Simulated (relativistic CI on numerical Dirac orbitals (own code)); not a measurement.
## Charge states of francium

Computed by Dirac-Coulomb-Breit CI, separate exchange-only KLI orbitals for each configuration, a model potential for QED, valence Slater integrals scaled by 0.9 (own radial code, finite nucleus).

Each species is treated in one configuration, given outside its closed core. Radial values are for the open shell of highest l, unscaled and averaged over j; ζ includes the Breit term. Labels give the leading LS character, summed over repeated terms.

```
  Ion  Configuration  Its lowest level  LS weight (%)  ⟨r⟩ (bohr)  ⟨r²⟩ (bohr²)    g_J  g√(J(J+1))   ζ (cm⁻¹)
Fr72+        3s2 3p3   J = 3/2 (mixed)             49      0.1483        0.0256  1.324        2.56  4.223e+06
Fr73+        3s2 3p2              3P_0             68      0.1477       0.02539               0.00  4.263e+06
Fr74+         3s2 3p           2P°_1/2            100      0.1471       0.02518  0.638        0.55  4.303e+06
Fr75+            3s2              1S_0            100                                         0.00           
Fr76+             3s            2S_1/2            100       0.147        0.0248  1.974        1.71           
Fr77+        2s2 2p6              1S_0            100                                         0.00           
Fr78+        2s2 2p5           2P°_3/2            100      0.0551      0.003737  1.284        2.49  1.602e+07
Fr79+        2s2 2p4              3P_2             67      0.0548      0.003695  1.287        3.15  1.621e+07
Fr80+        2s2 2p3   J = 3/2 (mixed)             49     0.05451      0.003654  1.290        2.50   1.64e+07
Fr81+        2s2 2p2              3P_0             67     0.05422      0.003614               0.00   1.66e+07
Fr82+         2s2 2p           2P°_1/2            100     0.05394      0.003575  0.592        0.51   1.68e+07
Fr83+            2s2              1S_0            100                                         0.00           
Fr84+             2s            2S_1/2            100     0.05894      0.004165  1.927        1.67           
Fr85+            1s2              1S_0            100                                         0.00
```

Cost: 14 timed runs behind this took 0.03 to 0.05 s of wall time each (median 0.04 s), on one thread (processor not recorded).
